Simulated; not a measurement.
PBE against PBE0 for [GaI2]+. Each level is taken at its own relaxed geometries (where no basis is named, def2-TZVP with def2 ECPs; DFT functionals carry a dispersion term only where D3 is named).

The structure compared is the lowest at PBE0 among those that both levels reach and that pass the checks made (modes over 15 cm⁻¹, clear bonding, no singlet with degenerate open orbitals and, where defined, T1 under 0.022 for singlets or 0.03 for open shells and <S²> within 0.1 of the pure value). Its geometry at PBE0:

```xyz
3

Ga     0.0002     0.0000     0.0000
I     -0.1346     1.8492    -1.4728
I      0.1344    -1.8492     1.4728
```
Charge +1, spin multiplicity 1.

```csv
quantity,PBE,r2SCAN,B3LYP (VWN5),PBE0
mean I–Ga bond of the singlet (Å),…,2.362,2.391,2.368
highest mode of the singlet (cm⁻¹),…,392,374,390
harmonic zero-point energy of the singlet (kcal/mol),…,1.01,0.97,1.01
```

### Question
Estimate the withheld PBE values from the levels shown.

### Answer

- mean I–Ga bond of the singlet (Å), PBE: 2.387
- highest mode of the singlet (cm⁻¹), PBE: 374
- harmonic zero-point energy of the singlet (kcal/mol), PBE: 0.97

PBE − PBE0: mean I–Ga bond of the singlet (Å) +0.020; highest mode of the singlet (cm⁻¹) -16; harmonic zero-point energy of the singlet (kcal/mol) -0.05.

Singlets are unrestricted at PBE, r2SCAN, B3LYP (VWN5), PBE0. Only some starts were tried; other isomers or loose complexes may lie lower. Multiplicity 3 is left out (borderline bonding at PBE0). Modes are matched by rank, not by symmetry. 

PBE0 is itself an approximate functional, so these are differences between two approximations. Differences are taken before rounding.
Spin–orbit coupling is left out, which matters for heavy atoms.
Bonds are judged by distance (1.2 times the sum of covalent radii, 1.32 for bridging hydrogen, 1.5 where pieces are held stiffly; atoms across a flat four-ring of two O, N, S or halogen bridges, and doubly bridged s-block atoms, are not joined).
